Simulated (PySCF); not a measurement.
Computed properties of OsO₄, SMILES [O]=[Os](=[O])(=[O])=[O], multiplicity 1

OsO4, SMILES [O]=[Os](=[O])(=[O])=[O], multiplicity 1. Geometry optimised at B3LYP-D3(BJ)/def2-SVP. The multiplicity is an assumed one; other spin states were not compared. The isomer is the one that the SMILES or the coordinates give; other isomers of the formula were not compared. The def2 effective core potentials stand for the cores of Os; spin–orbit coupling is left out. Other conformers were not sampled. All values are computed for the isolated molecule unless a solvent is named; none is compared with measurement here.

**Structure.** The optimised structure has Td symmetry. All 9 harmonic modes at B3LYP-D3(BJ)/def2-SVP (PySCF) are real, so it is a minimum. With heavy atoms numbered as in [Os:1](=[O:2])(=[O:3])(=[O:4])=[O:5], all four Os–O bonds are equal by symmetry, at 1.706 Å.

**Vibrations.** The strongest infrared lines (harmonic, unscaled, degenerate partners summed) lie at 994 cm⁻¹ (349 km/mol, O 89 %, Os 11 %), 335 cm⁻¹ (24 km/mol, O 86 %, Os 14 %). The softest mode is at 335 cm⁻¹ and the zero-point energy is 8.1 kcal/mol.

**Electronic structure.** r2SCAN/def2-TZVP (PySCF) places the frontier levels at -9.34 and -4.99 eV, a gap of 4.35 eV, and gives a dipole moment of 0.00 D and a mean polarisability of 46.0 bohr³. PBE/def2-TZVP (PySCF) at the same geometry gives -8.94 and -4.87 eV, so its gap is 0.28 eV narrower. An orbital gap is neither the optical nor the fundamental gap.

**Excitations.** TDA-CAM-B3LYP/def2-SVPD (PySCF) has S1 at 4.07 eV (305 nm, f = 0.000, dark); the most intense of the 10 singlets computed lies at 5.74 eV (f = 0.03). Strengths of degenerate partners are summed. T1 (TDA) is at 3.36 eV, 0.71 eV under S1. TDA-PBE/def2-SVPD (PySCF) puts S1 at 4.12 eV. No vertical singlet excitation falls in the visible range (under 3.1 eV).
